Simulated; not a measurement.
Born–Oppenheimer molecular dynamics of C₂H₇NSi₂ (12 atoms, charge 0, multiplicity 1). It starts from a relaxed structure.

Level of theory: RHF/STO-3G.

| Property | Result |
| --- | --- |
| ensemble | NVT, Langevin thermostat |
| time step | 0.25 fs |
| steps asked | 266 |
| set temperature | 200 K |
| friction | 0.001 /fs |
| temperature schedule | 66 steps to 200 K, then 200 steps to 10 K |
| seed | 119290 |

Frames 2.5 fs apart, positions in Å, forces in eV/Å.

Velocities at 0.0 fs (Å/ps):

```
N -3.74 3.31 1.33
C 2.34 4.96 -1.35
C -1.81 -2.97 0.80
Si -0.77 2.35 0.73
Si 1.73 -4.59 -0.39
H -1.87 10.39 8.73
H 3.58 -4.37 -13.95
H -3.35 21.40 -12.71
H 2.74 9.74 10.01
H -14.14 -19.09 3.38
H -4.64 -14.40 -11.96
H 36.65 -10.97 -4.86
```

```xyz
12
Properties=species:S:1:pos:R:3:forces:R:3 time_fs=0.0 energy_less_start_eV=0.000 T=183
N -1.753 1.339 1.080 0.00 0.00 0.00
C -0.926 0.216 0.784 0.00 0.00 0.00
C -1.051 -1.057 0.506 0.01 0.00 0.00
Si 0.635 -0.525 0.344 0.00 0.00 0.00
Si 1.668 -0.174 -1.619 -0.01 0.00 0.00
H -2.636 1.042 1.520 0.00 0.00 0.00
H -1.284 1.985 1.730 0.00 0.00 0.00
H -1.833 -1.793 0.448 0.00 0.00 0.00
H 1.533 -0.801 1.418 0.00 0.00 0.00
H 2.568 0.926 -1.525 0.00 0.00 0.00
H 2.424 -1.319 -1.999 0.00 0.00 0.00
H 0.732 0.104 -2.653 0.00 0.00 0.00
12
Properties=species:S:1:pos:R:3:forces:R:3 time_fs=2.5 energy_less_start_eV=0.100 T=125
N -1.762 1.346 1.083 0.25 -0.48 -0.61
C -0.921 0.227 0.781 -0.74 -0.98 -0.04
C -1.054 -1.062 0.509 0.87 1.95 0.13
Si 0.633 -0.518 0.346 0.09 -0.24 0.22
Si 1.673 -0.186 -1.620 0.20 -1.49 0.43
H -2.639 1.070 1.541 -0.01 -0.19 0.02
H -1.271 1.982 1.705 0.20 0.59 0.48
H -1.851 -1.750 0.416 -0.56 -0.72 0.03
H 1.537 -0.776 1.439 -0.20 0.02 -0.34
H 2.542 0.888 -1.515 0.87 0.87 0.09
H 2.411 -1.353 -2.023 -0.09 0.37 0.30
H 0.813 0.081 -2.675 -0.91 0.30 -0.71
12
Properties=species:S:1:pos:R:3:forces:R:3 time_fs=5.0 energy_less_start_eV=0.110 T=126
N -1.769 1.353 1.083 1.08 0.36 0.03
C -0.919 0.235 0.778 -1.11 -1.00 0.13
C -1.054 -1.057 0.512 -0.48 1.11 -0.15
Si 0.632 -0.513 0.349 0.09 -0.26 0.02
Si 1.678 -0.201 -1.620 0.10 -0.53 -0.15
H -2.640 1.086 1.564 0.13 -0.26 0.00
H -1.249 2.005 1.705 -0.52 -0.22 -0.27
H -1.894 -1.743 0.384 0.74 0.24 0.29
H 1.531 -0.752 1.444 -0.08 -0.05 -0.27
H 2.558 0.893 -1.496 0.44 0.22 0.01
H 2.399 -1.367 -2.030 0.13 0.19 0.36
H 0.851 0.070 -2.732 -0.54 0.20 0.00
12
Properties=species:S:1:pos:R:3:forces:R:3 time_fs=7.5 energy_less_start_eV=0.149 T=99
N -1.772 1.360 1.084 0.75 0.04 -0.06
C -0.923 0.237 0.776 -0.95 -0.25 0.34
C -1.055 -1.047 0.514 -0.84 0.36 -0.39
Si 0.631 -0.509 0.352 -0.19 -0.13 -0.45
Si 1.683 -0.218 -1.621 0.03 1.27 -0.74
H -2.634 1.086 1.586 0.26 -0.19 -0.12
H -1.254 2.019 1.692 -0.32 -0.12 -0.14
H -1.903 -1.729 0.366 0.94 0.34 0.40
H 1.519 -0.733 1.436 0.22 -0.16 0.10
H 2.598 0.908 -1.475 -0.42 -0.86 -0.15
H 2.396 -1.372 -2.015 0.39 -0.25 0.22
H 0.862 0.074 -2.786 0.13 -0.06 0.99
12
Properties=species:S:1:pos:R:3:forces:R:3 time_fs=10.0 energy_less_start_eV=0.124 T=114
N -1.772 1.367 1.084 -0.06 -0.87 -0.63
C -0.932 0.239 0.777 -0.34 0.68 0.41
C -1.060 -1.034 0.516 0.55 0.67 -0.30
Si 0.629 -0.504 0.355 -0.40 -0.02 -0.61
Si 1.688 -0.232 -1.624 0.26 1.26 -0.32
H -2.613 1.074 1.603 0.01 -0.11 -0.12
H -1.280 2.028 1.677 0.46 0.56 0.47
H -1.864 -1.704 0.371 -0.57 -0.84 0.17
H 1.518 -0.727 1.433 0.26 -0.18 0.22
H 2.618 0.881 -1.463 -0.48 -0.83 -0.19
H 2.415 -1.390 -1.988 0.26 -0.23 0.14
H 0.880 0.073 -2.784 0.05 -0.09 0.78
12
Properties=species:S:1:pos:R:3:forces:R:3 time_fs=12.5 energy_less_start_eV=0.081 T=135
N -1.773 1.372 1.081 0.06 -0.08 0.08
C -0.943 0.243 0.781 0.49 1.31 0.32
C -1.063 -1.020 0.515 0.13 -0.58 -0.40
Si 0.627 -0.500 0.355 -0.13 0.06 -0.29
Si 1.692 -0.244 -1.627 0.47 -0.47 0.69
H -2.596 1.057 1.613 -0.20 0.03 -0.05
H -1.290 2.063 1.681 0.08 -0.29 -0.20
H -1.853 -1.722 0.386 -0.34 -0.48 0.20
H 1.532 -0.727 1.442 -0.10 -0.10 -0.13
H 2.615 0.812 -1.459 0.31 0.27 -0.07
H 2.450 -1.419 -1.953 -0.21 0.23 0.14
H 0.900 0.066 -2.744 -0.55 0.09 -0.28
12
Properties=species:S:1:pos:R:3:forces:R:3 time_fs=15.0 energy_less_start_eV=0.128 T=105
N -1.773 1.376 1.077 -0.42 0.33 0.66
C -0.952 0.253 0.787 1.13 0.78 -0.06
C -1.065 -1.010 0.513 -0.92 -1.76 -0.32
Si 0.625 -0.496 0.356 0.00 0.16 -0.12
Si 1.698 -0.257 -1.627 0.23 -1.30 1.08
H -2.591 1.043 1.618 0.01 0.32 -0.18
H -1.293 2.084 1.675 -0.12 -0.63 -0.43
H -1.855 -1.766 0.415 0.67 0.70 0.25
H 1.540 -0.732 1.445 -0.31 -0.02 -0.30
H 2.629 0.757 -1.458 0.77 0.96 -0.01
H 2.473 -1.442 -1.907 -0.48 0.38 0.00
H 0.890 0.063 -2.721 -0.56 0.07 -0.57
12
Properties=species:S:1:pos:R:3:forces:R:3 time_fs=17.5 energy_less_start_eV=0.091 T=135
N -1.775 1.382 1.076 -1.03 -0.53 -0.07
C -0.954 0.267 0.792 1.22 -0.72 -0.66
C -1.071 -1.009 0.508 0.19 -0.06 0.23
Si 0.623 -0.490 0.357 -0.38 0.23 -0.36
Si 1.704 -0.272 -1.626 0.05 0.29 0.73
H -2.588 1.044 1.616 -0.14 0.38 -0.09
H -1.300 2.074 1.648 0.46 0.47 0.43
H -1.822 -1.777 0.455 -0.12 0.17 0.05
H 1.532 -0.736 1.432 -0.11 -0.03 -0.02
H 2.680 0.752 -1.461 -0.10 0.15 -0.18
H 2.468 -1.450 -1.860 -0.26 -0.11 -0.27
H 0.851 0.064 -2.727 0.22 -0.23 0.19
12
Properties=species:S:1:pos:R:3:forces:R:3 time_fs=20.0 energy_less_start_eV=0.150 T=97
N -1.781 1.386 1.075 -0.22 0.04 -0.02
C -0.951 0.277 0.794 0.70 -1.54 -0.90
C -1.076 -1.007 0.505 1.32 1.41 0.58
Si 0.619 -0.485 0.356 -0.59 0.21 -0.67
Si 1.709 -0.286 -1.622 0.05 1.70 0.59
H -2.596 1.067 1.611 -0.33 0.18 0.13
H -1.284 2.081 1.640 0.07 0.24 0.21
H -1.794 -1.778 0.498 -0.96 -0.55 -0.07
H 1.520 -0.742 1.418 0.14 -0.06 0.33
H 2.726 0.757 -1.473 -0.90 -0.66 -0.29
H 2.447 -1.464 -1.826 0.06 -0.59 -0.44
H 0.823 0.048 -2.724 0.65 -0.37 0.55
12
Properties=species:S:1:pos:R:3:forces:R:3 time_fs=22.5 energy_less_start_eV=0.093 T=131
N -1.787 1.390 1.075 0.46 0.74 0.57
C -0.945 0.280 0.792 -0.17 -0.87 -0.59
C -1.076 -1.000 0.506 0.09 -0.24 0.62
Si 0.614 -0.480 0.355 0.05 0.04 -0.53
Si 1.714 -0.298 -1.617 0.28 0.75 0.94
H -2.620 1.098 1.613 0.11 0.06 -0.03
H -1.270 2.098 1.643 -0.55 -0.51 -0.37
H -1.815 -1.800 0.534 0.18 0.70 -0.16
H 1.514 -0.752 1.422 0.02 0.01 0.17
H 2.725 0.731 -1.499 -0.55 -0.37 -0.20
H 2.425 -1.509 -1.818 -0.09 -0.17 -0.34
H 0.831 0.012 -2.692 0.19 -0.15 -0.07
12
Properties=species:S:1:pos:R:3:forces:R:3 time_fs=25.0 energy_less_start_eV=0.101 T=124
N -1.791 1.396 1.076 0.24 -0.15 -0.03
C -0.938 0.279 0.786 -1.01 0.32 -0.13
C -1.075 -0.993 0.509 -0.46 -1.11 0.54
Si 0.609 -0.474 0.352 0.82 -0.20 -0.13
Si 1.720 -0.309 -1.610 -0.06 -1.16 1.08
H -2.638 1.136 1.612 0.30 -0.20 -0.17
H -1.283 2.092 1.631 0.04 0.23 0.15
H -1.831 -1.787 0.559 0.51 0.93 -0.25
H 1.511 -0.762 1.436 -0.25 0.13 -0.18
H 2.694 0.689 -1.538 0.57 0.63 -0.03
H 2.394 -1.562 -1.832 -0.25 0.46 -0.10
H 0.849 -0.034 -2.665 -0.44 0.13 -0.74
12
Properties=species:S:1:pos:R:3:forces:R:3 time_fs=27.5 energy_less_start_eV=0.100 T=127
N -1.794 1.403 1.077 0.50 -0.64 -0.68
C -0.937 0.280 0.781 -1.36 1.02 0.16
C -1.074 -0.991 0.515 0.64 0.17 0.34
Si 0.606 -0.469 0.349 0.92 -0.33 0.07
Si 1.724 -0.321 -1.600 -0.60 -1.15 0.19
H -2.640 1.161 1.603 -0.08 -0.48 0.00
H -1.300 2.096 1.628 0.47 0.64 0.43
H -1.824 -1.734 0.568 -0.74 -0.56 -0.18
H 1.492 -0.763 1.443 -0.18 0.15 -0.20
H 2.695 0.680 -1.577 0.67 0.60 0.04
H 2.350 -1.591 -1.855 -0.04 0.45 0.08
H 0.848 -0.072 -2.678 -0.21 0.14 -0.27
```

Of the whole run (66 fs, mean temperature of the second half 98 K): The schedule's set-point averaged 73 K over the second half and the system 98 K, so it lags behind the ramp. A run of 0.067 ps of so small a system gives no equilibrium averages. Limits of this set-up: minimal basis.

The run took 11 min on 1 thread of Intel(R) Xeon(R) Processor @ 2.50GHz (Skylake/Cascade Lake), with other jobs on the host, peak memory 0.096 GiB.
